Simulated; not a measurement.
All-electron atom: Rf3+ in [Rn] 5f14 7s1. All-electron calculation, scalar-relativistic Kohn-Sham, PBEsol, spin-polarised, spherical densities, finite nucleus; open shells are filled with parallel spins first (spin-orbit coupling, left out, can overturn this in heavy ions); Fermi nuclear charge, rms radius 5.95 fm (estimated from 0.836 A^(1/3) + 0.57 fm). Program: a radial shooting solver on a logarithmic mesh with Libxc functionals.

X-ray form factor f0, the Fourier transform of the density (f0(0) = 101):

sin(theta)/lambda (1/angstrom),f0 (electrons)
0.05,100.076
0.1,97.498
0.15,93.729
0.2,89.276
0.25,84.539
0.3,79.792
0.4,70.914
0.5,63.338
0.6,57.098
0.8,47.669
1,40.892
1.25,34.587
1.5,29.589
2,21.759

Time and hardware: the calculation behind this took 0.52 s of wall time on one thread (processor not recorded).
